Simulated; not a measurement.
The numbers below are computed, except where a source is named.
Species: Np92+. Configuration: 1s1.

Level of theory: Dirac Kohn-Sham, BLYP, spin-unpolarised, spherical densities, finite nucleus; Fermi nuclear charge, rms radius 5.7436 fm (a radial shooting solver on a logarithmic mesh with Libxc functionals).

Energy parts (eV):
part                      energy
total                 -135334.42
kinetic                182822.47
electron-nucleus      -318300.42
Hartree                   982.06
exchange-correlation     -838.52

Orbitals (lengths in bohr, moments of r in powers of bohr; r(max) is where P^2 peaks):
| orbital | occ. | eigenvalue (eV) | <1/r> | <r^4> | r(max) | <r^2> | small-component weight |
|---|---|---|---|---|---|---|---|
| 1s1/2 | 1 | -134557.9 | 125.8 | 1.769e-07 | 0.007921 | 0.0002490 | 1.32e-01 |

The highest occupied level is 1s1/2 at -134558 eV. The electron density at the nucleus is 2.737e+06 e/bohr^3. Summed over all electrons, <r^2> = 0.0002490 bohr^2, which gives a Langevin (diamagnetic) susceptibility term of -0.000197 x 10^-6 cm^3/mol.

Timing: the run behind this took 0.02 s of wall time on one thread (processor not recorded).
